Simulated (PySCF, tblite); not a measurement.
Isomers of C5H5OS (doublet state). Computed with GFN2-xTB (tblite): harmonic, unscaled wavenumbers at the GFN2-xTB geometry, gas phase. The method is semi-empirical: single wavenumbers can be off by several per cent or more. Modes of hydrogen on sulfur can be 10 to 20 % off. One conformer each. Open shells enter through the occupations alone, without spin polarisation, and single modes of such species can be off by tens of per cent.

Electronic energies: B3LYP/pcH-1 single points on the GFN2-xTB geometries (PySCF, gas phase).

| SMILES | electronic energy, lowest = 0 (kJ/mol) |
| --- | --- |
| S[CH]c1ccco1 | 15.0 |
| O[CH]c1cccs1 | 0.0 |
| C#CCS[CH]C=O | 178.4 |
| C#CCSC[C]=O | 230.1 |
| C#C[CH]SCC=O | 179.3 |

Problem. How do GFN2-xTB zero-point energies change the relative energies?

Solution. 
| SMILES | ZPE (kJ/mol) | of it from modes above 1550 cm⁻¹ | electronic (kJ/mol) | with ZPE, lowest = 0 (kJ/mol) | lowest mode (cm⁻¹) | rings |
| --- | --- | --- | --- | --- | --- | --- |
| O[CH]c1cccs1 | 219.8 | 105.1 | 0.0 | 0.0 | 136 | 1 |
| S[CH]c1ccco1 | 214.9 | 90.5 | 15.0 | 10.0 | 124 | 1 |
| C#CCS[CH]C=O | 209.3 | 114.3 | 178.4 | 167.9 | 47 | 0 |
| C#C[CH]SCC=O | 206.2 | 114.8 | 179.3 | 165.7 | 41 | 0 |
| C#CCSC[C]=O | 208.6 | 115.7 | 230.1 | 218.9 | 35 | 0 |

The zero-point energies span 13.6 kJ/mol, from `C#C[CH]SCC=O` to `O[CH]c1cccs1`. The lowest isomer stays, but the order above it changes.

Problem. And how do the electronic energies of GFN2-xTB itself compare?

Solution. `O[CH]c1cccs1` 17.1; `S[CH]c1ccco1` 0.0; `C#CCS[CH]C=O` 240.6; `C#C[CH]SCC=O` 266.6; `C#CCSC[C]=O` 313.3 kJ/mol, lowest = 0. Against the energies above, taken from the same isomer `O[CH]c1cccs1`, the largest difference is 70.2 kJ/mol.

Problem. What do entropy and thermal enthalpy add at 298.15 K and 1 bar (rigid rotor, harmonic oscillator, one conformer each)?

Solution. 
```
      SMILES  point group  symmetry number  S (J/(mol K))  H − H(0) (kJ/mol)  ZPE + H − H(0) − TS (kJ/mol)
O[CH]c1cccs1           Cs                1          342.8              19.90                         137.5
S[CH]c1ccco1           Cs                1          345.8              20.03                         131.8
C#CCS[CH]C=O           C1                1          390.5              24.90                         117.7
C#C[CH]SCC=O           C1                1          400.1              25.87                         112.8
 C#CCSC[C]=O           C1                1          391.4              25.13                         117.0
```

S holds R ln(2S + 1) for the spin.

Wall-clock times with 12 atoms in the input: PySCF (5 runs), 44 s to 2 min each. They ran on one thread of various AMD EPYC, Arm Neoverse and Intel Xeon processors. The hosts were shared with other jobs, which can slow a run.
